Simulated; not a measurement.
Q: Charge is removed step by step from the 1s level of neutral nitrogen, starting from [He] 2s2 2p3. Calculated with a radial shooting solver on a logarithmic mesh with Libxc functionals: scalar-relativistic Kohn-Sham, r2SCAN, spin-unpolarised, spherical densities, finite nucleus; meta-GGA in the generalised Kohn-Sham scheme; Fermi nuclear charge, rms radius 2.5582 fm. At the starting occupation the eigenvalue is -389.65 eV. Estimate the energy to remove one whole electron from this level, the eigenvalue at the end, and how far E(n) bends from a straight line.

A: Delta-SCF 424.13 eV; final eigenvalue -459.15 eV; the deviation from the straight line is -8.713 eV at 0.5 electron removed, the largest on the grid computed. Slater's transition state (half an electron removed) gives 424.00 eV. Integrating minus the eigenvalue over the occupation (Janak's theorem) gives 424.14 eV. In this scalar-relativistic scheme the density is built from large components alone, so the theorem holds only approximately. The mean slope of the eigenvalue, de/dn, is 69.5 eV per electron.

Run times: 11 timed runs behind this needed 0.07 s of wall time each, on one thread (processor not recorded).
